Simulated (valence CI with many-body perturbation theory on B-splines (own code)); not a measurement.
Hyperfine factors and g values of Pa20+

Calculated by valence CI with perturbative core correlation (CI+MBPT): three valence electrons over a frozen Dirac-Fock core [Xe] 4f14, a basis of 9 s, 9 p, 10 d, 8 f, 5 g, 3 h, 1 i functions for each j, with the one-electron correlation potential Σ1 (screened to all orders), the two-electron term Σ2, the three-electron term Σ3, Breit, model QED; selected single and double excitations, second order for the rest (own B-spline code, finite nucleus).

No measured spectrum was set against this ion. As an estimate, terms of the open shell hold to 2 to 4 % of their energy, and close levels can change places. Only levels of the ground parity were solved; by the run's estimate the other parity begins above the list, which can be wrong where configurations are misplaced.

A/g_I is the dipole constant over the nuclear g factor μ/I (μ in nuclear magnetons, uniformly magnetised nucleus), B/Q the quadrupole constant per barn. Both hold the static response of the core; the bare values leave it out. Large factors of s and p1/2 electrons are usually good to 5 to 10 %; those of open d and f shells near neutrality can be off by tens of per cent, and small factors of p3/2, d and f electrons come from cancelling terms and can be off by a factor of two or in sign, in half-filled shells by more. B is blank for J = 1/2, where it vanishes, and for nearly pure S terms. Energies count from the lowest level.

Levels are named by their leading jj configuration (3d3/2^4 stands for four electrons in 3d with j = 3/2), which in mixed levels can hold well under half, so a name can repeat and another be missing. Letters in brackets count levels of one name in rising energy.

```csv
Level,E (cm⁻¹),g,A/g_I (MHz),A/g_I bare,B/Q (MHz/b),B/Q bare
(5d3/2^3) J=3/2,0.0,0.684,12400,11200,-7810,-7120
(5d3/2^2 5d5/2) J=5/2 [a],62866,1.054,5950,6280,-4310,-3980
(5d3/2^2 5d5/2) J=3/2,73380,1.213,3850,4970,-1840,-1660
(5d3/2^2 5d5/2) J=7/2,79639,1.062,6310,6760,2380,2020
(5d3/2^2 5d5/2) J=9/2,81406,1.055,6620,7070,8300,7280
(5d3/2^2 5d5/2) J=1/2,81919,1.870,-8990,-5380,,
(5d3/2^2 5d5/2) J=5/2 [b],116540,1.313,2180,3730,12200,10800
(5d3/2 5d5/2^2) J=7/2 [a],142030,1.103,4710,5180,-514,-484
(5d3/2 5d5/2^2) J=9/2,149330,1.141,4590,5310,2290,1910
(5d3/2 5d5/2^2) J=3/2 [a],156780,1.135,5160,5930,-7940,-7140
(5d3/2 5d5/2^2) J=1/2,161330,1.463,-3880,-2290,,
(5d3/2 5d5/2^2) J=5/2 [a],165400,1.241,1130,1990,10900,9780
(5d3/2 5d5/2^2) J=11/2,165820,1.089,5530,6040,16900,15200
(5d3/2 5d5/2^2) J=5/2 [b],177180,1.106,5760,6420,-3810,-3450
(5d3/2 5d5/2^2) J=7/2 [b],180020,1.101,5600,6210,3670,3390
(5d3/2 5d5/2^2) J=3/2 [b],209440,0.952,9320,9480,9570,8630
(5d5/2^3) J=9/2,227510,1.153,3680,4340,1690,1560
(5d5/2^3) J=3/2,250600,1.073,4880,5170,1970,1790
(5d5/2^3) J=5/2,267870,1.164,3620,4350,1640,1510
```

Task: Take the isotope of mass number 231, with I = 3/2, μ = 1.99 μN and Q = -1.72 b. What is the hyperfine structure of (5d3/2^3) J=3/2?

Result: From the table A = 16500 MHz, B = 13400 MHz. Shifts from the centre of gravity in MHz: F = 0: -45100, F = 1: -42000, F = 2: -22400, F = 3: 40500.

Time and hardware: the run behind this needed 84 s of wall time on one thread of AMD EPYC 7B13 (Zen 3). The host was shared, so the time is rough.
